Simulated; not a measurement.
Correlation energies from several functionals, in hartree. Species: Rf2+ [Rn] 5f14 7s2; C4+ [He]; Sn4+ [Kr] 4d10; Ne [Ne]; Lu+ [Xe] 4f14 6s2. Calculated with a radial shooting solver on a logarithmic mesh with Libxc functionals: non-relativistic Kohn-Sham, exchange-only B88, spin-polarised, spherical densities, point nucleus. Every spin shell is full or empty, so the densities are truly spherical. Functionals are evaluated on that one density, not self-consistently.

functional     Rf2+        C4+     Sn4+        Ne      Lu+
PW92        -11.118   -0.17280  -4.5796  -0.73962  -7.1818
VWN5        -11.161   -0.17373  -4.5999  -0.74318  -7.2116
PZ          -11.133   -0.17221  -4.5778  -0.73699  -7.1860
Wigner      -5.5501   -0.10707  -2.4907  -0.51457  -3.7775
PBE         -6.6910  -0.046865  -2.5458  -0.34597  -4.1637
LYP         -5.7069  -0.050226  -2.4021  -0.38280  -3.7658
P86         -7.4918  -0.058188  -2.8781  -0.38434  -4.6949
OP (B88)    -5.6223  -0.071581  -2.3533  -0.37680  -3.6770
revTPSS     -6.7359  -0.050122  -2.5742  -0.36028  -4.2036
SCAN        -6.7664  -0.042855  -2.5177  -0.34378  -4.2332
r2SCAN      -6.7694  -0.042855  -2.5312  -0.34594  -4.2514

Cost: 5 timed runs behind this took 0.11 to 0.52 s of wall time each (median 0.28 s), on one thread (processor not recorded).
